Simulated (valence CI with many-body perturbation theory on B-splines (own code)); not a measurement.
The numbers below are computed, except where a source is named.
# Sensitivity of CI+MBPT for Es XXXVI

Level of theory: valence CI with perturbative core correlation (CI+MBPT): four valence electrons over a frozen Dirac-Fock core [Kr] 4d10 4f14, radial functions for each j: 6 s, 6 p, 5 d, 3 f, 1 g, with the one-electron correlation potential Σ1, the two-electron term Σ2, the three-electron term Σ3, Breit, model QED; selected CI, second order for the rest, scaled by the run's own slope (own B-spline code, finite nucleus).

The last digits are not significant, and no measured levels were compared; by estimate large intervals hold to a few tenths of a per cent, small ones and those within an open d or f shell to about a per cent. The list stops below the first excitations out of the core.

The reference run has the lowest level (5s^2 5p1/2^2) J=0 and an ionisation energy of 1323.21 eV. Its largest variational space holds 6584 state functions.

Levels are named by their leading jj configuration (3d3/2^4 stands for four electrons in 3d with j = 3/2), which in mixed levels can hold well under half, so a name can repeat and another be missing.

Changed runs:
A. shift of the energy in Σ1 (hartree) 0 → 16.9
B. cutoff of virtual states (hartree) 19602 → 84000
C. averaging of valence orbitals over low configurations on → off
D. highest l in the core sums 6 → 2 (bad on purpose)

Excitation energies of the reference run in cm⁻¹, and shifts in cm⁻¹:

| Level | Reference | A | B | C | D |
| --- | --- | --- | --- | --- | --- |
| (5s^2 5p1/2 5p3/2) J=1 | 906192 | +1230 | +10 | +1.9 | -5916 |
| (5s^2 5p1/2 5p3/2) J=2 | 930074 | +1230 | +10 | +2.6 | -5352 |
| (5s 5p1/2^2 5p3/2) J=2 | 1564130 | +2890 | +11 | +15 | -7546 |
| (5s 5p1/2^2 5p3/2) J=1 | 1643210 | +2862 | +11 | +11 | -487 |
| (5s^2 5p3/2^2) J=2 | 1855360 | +2469 | +21 | +3.4 | -11120 |
| (5s^2 5p3/2^2) J=0 | 1907510 | +2468 | +21 | 0 | -9749 |
| Ionisation energy (eV) | 1323.21 | +0.15 | +0.0017 | +0.0011 | -2.56 |

Run times: 5 timed runs behind this took 28 to 78 s of wall time each (median 60 s), on one thread of Intel Xeon Platinum 8375C (Ice Lake). The hosts were shared with other jobs.
